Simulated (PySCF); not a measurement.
A PySCF script (with the pyscf-properties extension) for the NMR shieldings of SMILES C1([O-])=CC=CC=[C]1[GeH2][C]#C, [C₈H₇GeO]-, on a GFN2-xTB geometry:

```python
import basis_set_exchange as bse
import numpy as np
from pyscf import gto, dft
from pyscf.prop import nmr

atoms = """
C     4.015457    0.642296   -0.115710
C     3.079465   -0.109391   -0.037646
Ge    1.525876   -1.270634    0.099814
C    -0.066455   -0.181603    0.285179
C    -0.283844    1.172817    0.333868
C    -1.581611    1.651925    0.466342
C    -2.635371    0.748382    0.541762
C    -2.433402   -0.613170    0.495119
C    -1.123009   -1.129043    0.366530
O    -0.793177   -2.358026    0.313034
H     4.841232    1.296144   -0.186323
H     1.925225   -2.153898    1.260254
H     1.663634   -2.098775   -1.156727
H     0.553037    1.862713    0.269962
H    -1.773856    2.718275    0.507726
H    -3.648049    1.131437    0.641336
H    -3.272151   -1.297417    0.555033
"""
names = dict.fromkeys(["C", "Ge", "O", "H"], "pcSseg-1")
basis = {el: gto.basis.parse(bse.get_basis(n, elements=[el], fmt="nwchem")) for el, n in names.items()}
mol = gto.M(atom=atoms, basis=basis, charge=-1, verbose=0)
mf = dft.RKS(mol, xc="PBE0")
mf.grids.level = 2
mf.grids.alignment = dft.numint.BLKSIZE   # the property module wants whole blocks of grid points
mf.conv_tol = 1e-9
mf.kernel()

calc = nmr.RKS(mf)   # GIAO
C = mf.mo_coeff
Co = C[:, mf.mo_occ > 0]
resp = mf.gen_response(singlet=True, hermi=2)
def vind(x):   # induced exchange potential for any number of trial vectors
    d = np.einsum("pi,xij,qj->xpq", C, 2 * x.reshape(-1, C.shape[1], Co.shape[1]), Co, optimize=True)
    return np.einsum("xpq,pi,qj->xij", resp(d - d.transpose(0, 2, 1)), C, Co, optimize=True).ravel()
mo1, _ = nmr.rhf.solve_mo1(calc, with_cphf=vind)
sigma = calc.kernel(mo1)
for i, s in enumerate(sigma):   # ppm
    w = np.linalg.eigvalsh((s + s.T) / 2)
    print("%2d %-2s iso %8.1f  s11 %8.1f  s22 %8.1f  s33 %8.1f" % (i, mol.atom_pure_symbol(i), w.mean(), *w))
```

Problem. What are the results?

Solution. 
```
 0 C  iso     96.3  s11     12.3  s22     17.7  s33    259.0
 1 C  iso     82.0  s11    -24.8  s22    -21.6  s33    292.6
 2 Ge iso   1597.3  s11   1536.5  s22   1541.3  s33   1714.1
 3 C  iso     56.6  s11    -12.2  s22     65.8  s33    116.3
 4 C  iso     49.9  s11    -66.4  s22     50.1  s33    166.1
 5 C  iso     81.8  s11    -13.4  s22     88.8  s33    170.0
 6 C  iso     52.0  s11    -62.8  s22     53.9  s33    164.8
 7 C  iso     70.9  s11     -7.7  s22     70.5  s33    149.9
 8 C  iso      4.7  s11    -61.7  s22    -43.1  s33    119.1
 9 O  iso     -8.9  s11   -216.4  s22    -43.9  s33    233.5
10 H  iso     30.6  s11     24.8  s22     25.5  s33     41.5
11 H  iso     27.1  s11     19.6  s22     23.4  s33     38.3
12 H  iso     27.2  s11     19.7  s22     23.4  s33     38.4
13 H  iso     24.6  s11     20.7  s22     23.8  s33     29.4
14 H  iso     26.0  s11     23.2  s22     26.8  s33     28.1
15 H  iso     24.9  s11     22.1  s22     25.3  s33     27.3
16 H  iso     25.7  s11     22.9  s22     26.2  s33     28.0
```

These numbers come from an equivalent density-fitted implementation of the same equations, which agrees with the script to about 0.01 ppm for H and up to a few tenths of a ppm for heavy atoms, so last digits may differ.

Relativistic effects, spin–orbit coupling among them, are left out; they matter for Ge and for the light atoms bonded to it.

Size and cost of the density-fitted run: 229 basis functions, 56 s wall time on 1 thread of an Arm Neoverse V1, shared host; peak memory 1.1 GiB.
